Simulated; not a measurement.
F6OSi2, charge -1, quartet, at a fixed GFN2-xTB geometry that was not relaxed for this state (the quartet is a chosen high-spin state; the anion's ground state is expected to be a doublet) (a gas-phase anion, which may not be bound at this level).

The input:
Input:
```yaml
crystal:
  periodic: [false, false, false]
  atoms:
    - {symbol: F, position_ang: [1.96340522, -0.18763904, -1.27226976]}
    - {symbol: Si, position_ang: [1.50372962, 0.23671197, 0.19538769]}
    - {symbol: F, position_ang: [2.57596532, -0.51476360, 1.11744875]}
    - {symbol: F, position_ang: [1.99204263, 1.75852000, 0.27278663]}
    - {symbol: O, position_ang: [0.05945132, -0.00988102, 0.68849837]}
    - {symbol: Si, position_ang: [-1.67456426, -0.23398609, 0.24990733]}
    - {symbol: F, position_ang: [-1.62664035, 0.98995938, -0.81521947]}
    - {symbol: F, position_ang: [-3.34899722, -0.44295146, -0.04394250]}
    - {symbol: F, position_ang: [-1.34287844, -1.59858244, -0.56348334]}
basis:
  gaussian:
    orbitals: 3-21G.json
total_charge: -1
magnetization: {spin_polarized: true, initial_magnetization: 3}
correlation: {method: mp2}
```
The basis file holds 3-21G in the JSON format of the Basis Set Exchange.

### Question
What SCF-reference <S^2> does the program with MP2/3-21G give?

### Answer
3.758

### Question
Estimate the MP2 correlation energy that MP2/3-21G returns for this input.

### Answer
-0.8655 Eh, with 17 core orbitals frozen

### Question
Predict the number of basis functions from MP2/3-21G.

### Answer
89

### Question
Give the total energy at the level MP2/3-21G.

### Answer
-1243.7111 Eh

A gas-phase anion may not be bound at this level; its values then depend on the basis.

### Question
Roughly what does it cost on one core?

### Answer
roughly 13 core-seconds.
